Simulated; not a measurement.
Species: Eu2+. Configuration: [Xe] 4f6 5d1 (not the ground configuration). Calculated with a radial shooting solver on a logarithmic mesh with Libxc functionals: scalar-relativistic Kohn-Sham, BLYP, spin-unpolarised, spherical densities, finite nucleus; Fermi nuclear charge, rms radius 5.1115 fm.

Normalised radial functions P(r) = r R(r), r in bohr:

r	5s	5p
0.001471	0.0574	0.0018
0.001712	0.0646	0.0023
0.002009	0.0729	0.0030
0.002339	0.0815	0.0039
0.002723	0.0907	0.0051
0.003195	0.1011	0.0067
0.00372	0.1113	0.0087
0.00433	0.1217	0.0112
0.005041	0.1319	0.0145
0.005916	0.1420	0.0189
0.006887	0.1504	0.0243
0.008018	0.1568	0.0310
0.009409	0.1603	0.0399
0.01095	0.1594	0.0505
0.01275	0.1531	0.0633
0.01485	0.1400	0.0786
0.01742	0.1175	0.0975
0.02028	0.0866	0.1180
0.02361	0.0460	0.1405
0.02771	-0.0066	0.1652
0.03225	-0.0640	0.1876
0.03755	-0.1246	0.2064
0.04371	-0.1823	0.2180
0.0513	-0.2308	0.2174
0.05972	-0.2546	0.1997
0.06952	-0.2465	0.1610
0.08159	-0.1948	0.0949
0.09498	-0.1028	0.0095
0.1106	0.0234	-0.0907
0.1287	0.1648	-0.1920
0.1511	0.2964	-0.2781
0.1759	0.3668	-0.3161
0.2047	0.3507	-0.2906
0.2402	0.2234	-0.1848
0.2797	0.0129	-0.0188
0.3256	-0.2356	0.1790
0.3791	-0.4482	0.3586
0.4448	-0.5490	0.4672
0.5178	-0.4746	0.4486
0.6029	-0.2334	0.2977
0.7075	0.1410	0.0233
0.8236	0.5184	-0.2900
0.9588	0.8237	-0.5862
1.116	0.9932	-0.8064
1.31	1.0037	-0.9165
1.525	0.8800	-0.8996
1.775	0.6809	-0.7871
2.083	0.4554	-0.6095
2.425	0.2730	-0.4288
2.823	0.1430	-0.2700
3.287	0.0644	-0.1506
3.857	0.0232	-0.0702
4.49	0.0072	-0.0289
5.227	0.0018	-0.0099
6.134	0.0003	-0.0025
7.141	0.0000	-0.0005
8.314	0.0000	-0.0001
9.679	0.0000	0.0000
11.36	0.0000	0.0000
13.22	0.0000	0.0000

5s: eigenvalue -61.695 eV, 4 radial nodes at r = 0.0272, 0.108, 0.282, 0.668 bohr, <r> = 1.36 bohr, 90 % of the charge inside 1.95 bohr. 5p: eigenvalue -40.029 eV, 3 radial nodes at r = 0.0964, 0.284, 0.716 bohr, <r> = 1.58 bohr, 90 % of the charge inside 2.31 bohr.

Cost: the run behind this took 0.19 s of wall time on one thread (processor not recorded).
